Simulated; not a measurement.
Isolated molecules relaxed with PBE0-D4/def2-TZVP; ΔE leaves out vibrations. CCSD(T)/CBS adds triple-zeta CCSD(T) − MP2 to the extrapolated MP2 energy (def2 sets, frozen cores). This one scheme is used for every species. DFT in def2-TZVPP. B3LYP here is the variant with VWN-RPA as its local correlation; programs differ in this. For Ge outer-core shells are correlated without core-valence functions, which leaves a few kJ/mol of doubt a bond. Scalar relativity is left out up to krypton. One conformer a species, not always the lowest.

`C#C[O][GeH2][CH3]` + SiH₄ → `C#C[O][GeH2][SiH3]` + CH₄  (formal exchange of groups at a Ge–C bond)

`C#C[O][GeH2][CH3]`:

Cartesian coordinates in Å:
```
C 0.864 0.423 2.504
C -0.103 0.211 1.821
O -1.137 -0.022 1.095
Ge -1.004 0.338 -0.699
C 0.499 -0.680 -1.367
H 1.698 0.608 3.134
H -2.375 -0.119 -1.207
H -0.811 1.858 -0.803
H 1.388 -0.427 -0.788
H 0.302 -1.748 -1.273
H 0.679 -0.441 -2.417
```

SiH₄:

Z-matrix (Å, degrees):
```
Si
H 1 1.485
H 1 1.485 2 109.5
H 1 1.485 2 109.5 3 -120.0
H 1 1.485 2 109.5 3 120.0
```

`C#C[O][GeH2][SiH3]`:

```xyz
11

C     2.229    0.935   -0.661
C     1.121    1.375   -0.500
O    -0.065    1.835   -0.328
Ge   -1.363    0.637    0.197
Si   -0.331   -1.509    0.336
H     3.220    0.584   -0.812
H    -1.875    1.214    1.527
H    -2.446    0.785   -0.883
H     0.195   -1.911   -0.989
H     0.730   -1.502    1.369
H    -1.415   -2.445    0.744
```

CH₄:

Cartesian coordinates in Å:
```
C 0.000 0.000 0.000
H 0.731 0.533 -0.608
H -0.557 -0.696 -0.628
H -0.689 0.715 0.450
H 0.515 -0.552 0.786
```

```json
{"level": "PBE-D4", "ΔE (kJ/mol)": "-33.5", "difference from CCSD(T)/CBS": "-12.8"}
{"level": "r2SCAN-D4", "ΔE (kJ/mol)": "-27.1", "difference from CCSD(T)/CBS": "-6.4"}
{"level": "PBE0-D4", "ΔE (kJ/mol)": "-29.8", "difference from CCSD(T)/CBS": "-9.1"}
{"level": "B3LYP-D4", "ΔE (kJ/mol)": "-26.7", "difference from CCSD(T)/CBS": "-6.0"}
{"level": "ωB97X-V", "ΔE (kJ/mol)": "-20.9", "difference from CCSD(T)/CBS": "-0.2"}
{"level": "ωB97M-V", "ΔE (kJ/mol)": "-20.8", "difference from CCSD(T)/CBS": "-0.1"}
{"level": "B2PLYP", "ΔE (kJ/mol)": "-19.3", "difference from CCSD(T)/CBS": "1.4"}
{"level": "PBE", "ΔE (kJ/mol)": "-30.9", "difference from CCSD(T)/CBS": "-10.2"}
{"level": "r2SCAN", "ΔE (kJ/mol)": "-26.5", "difference from CCSD(T)/CBS": "-5.8"}
{"level": "PBE0", "ΔE (kJ/mol)": "-27.4", "difference from CCSD(T)/CBS": "-6.7"}
{"level": "B3LYP", "ΔE (kJ/mol)": "-22.4", "difference from CCSD(T)/CBS": "-1.7"}
{"level": "HF/def2-TZVPP", "ΔE (kJ/mol)": "-9.4", "difference from CCSD(T)/CBS": "11.3"}
{"level": "MP2/def2-TZVPP", "ΔE (kJ/mol)": "-14.4", "difference from CCSD(T)/CBS": "6.3"}
{"level": "SCS-MP2/def2-TZVPP", "ΔE (kJ/mol)": "-12.6", "difference from CCSD(T)/CBS": "8.1"}
{"level": "CCSD/def2-TZVPP", "ΔE (kJ/mol)": "-15.9", "difference from CCSD(T)/CBS": "4.8"}
{"level": "CCSD(T)/def2-TZVPP", "ΔE (kJ/mol)": "-17.4", "difference from CCSD(T)/CBS": "3.3"}
{"level": "HF/def2-QZVPP", "ΔE (kJ/mol)": "-9.2", "difference from CCSD(T)/CBS": "11.5"}
{"level": "MP2/def2-QZVPP", "ΔE (kJ/mol)": "-16.2", "difference from CCSD(T)/CBS": "4.5"}
{"level": "SCS-MP2/def2-QZVPP", "ΔE (kJ/mol)": "-14.1", "difference from CCSD(T)/CBS": "6.6"}
{"level": "HF/CBS(def2)", "ΔE (kJ/mol)": "-9.1", "difference from CCSD(T)/CBS": "11.6"}
{"level": "MP2/CBS(def2)", "ΔE (kJ/mol)": "-17.7", "difference from CCSD(T)/CBS": "3.0"}
{"level": "CCSD/CBS(def2)", "ΔE (kJ/mol)": "-19.2", "difference from CCSD(T)/CBS": "1.5"}
{"level": "CCSD(T)/CBS", "ΔE (kJ/mol)": "-20.7", "difference from CCSD(T)/CBS": "0"}
```

Largest T1 diagnostic among the species: 0.013.

The D4 term adds −4.3 kJ/mol with B3LYP and −2.4 kJ/mol with PBE0; it sums over pairs of atoms, weighted by their polarisabilities, and B3LYP, whose exchange is more repulsive, gets the larger term. In def2-TZVPP, CCSD(T) changes the Hartree–Fock value by −8.0 kJ/mol (the triples alone add −1.5 kJ/mol) and MP2 changes it by −5.0 kJ/mol.

CCSD(T)/CBS has its own doubt, a few kJ/mol and more with outer-core shells, so smaller differences from it don't rank the levels.

Wall-clock times of runs on species here (5 to 11 atoms): PBE-D4/def2-TZVPP single point (4 runs), 0.3 to 3.2 s each on 2 to 4 threads; B97M-V/def2-TZVPP single point (3 runs), 1 to 12 s each on 2 to 4 threads; r2SCAN-D4/def2-TZVPP single point (4 runs), 0.6 to 7 s each on 2 to 4 threads; CCSD(T)/def2-QZVPP single point (2 runs), 4.8 to 12 s each on 2 threads; PBE0-D4/def2-TZVP relaxation (4 runs), 0.85 to 33 s each on 2 to 4 threads; CCSD(T)/def2-TZVPP single point (4 runs), 0.55 s to 5.3 min each on 2 to 4 threads. They ran on Arm Neoverse V1 or Arm Neoverse V2 (where recorded). Some hosts were shared, and the program was a development build.
